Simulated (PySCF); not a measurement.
H₄N (SMILES [NH4+]), charge +1, singlet, at a GFN2-xTB geometry.

Here is a job for PySCF.
```python
from pyscf import gto, scf

mol = gto.Mole()
mol.atom = '''
    N     0.00000000   -0.00000000   -0.00000000
    H    -0.69851852   -0.34749108   -0.67183826
    H     0.02245826    1.02891450   -0.02958725
    H    -0.25206810   -0.31063626    0.94868941
    H     0.92812837   -0.37078716   -0.24726391
'''
mol.basis = 'def2-sv(p)'
mol.charge = 1
mol.verbose = 3
mol.build()

mf = scf.RHF(mol)
mf.kernel()
mf.analyze()
```

Give the number of basis functions at the level HF/def2-SV(P) run with PySCF.

22

What is the computed HOMO energy (HF/def2-SV(P))?

-27.32 eV

What total energy does HF/def2-SV(P) give?

-56.471543 Ha

Estimate the nuclear repulsion energy that HF/def2-SV(P) returns for this input.

16.2797 Eh

Estimate the HOMO-LUMO gap that HF/def2-SV(P) returns for this input.

24.74 eV
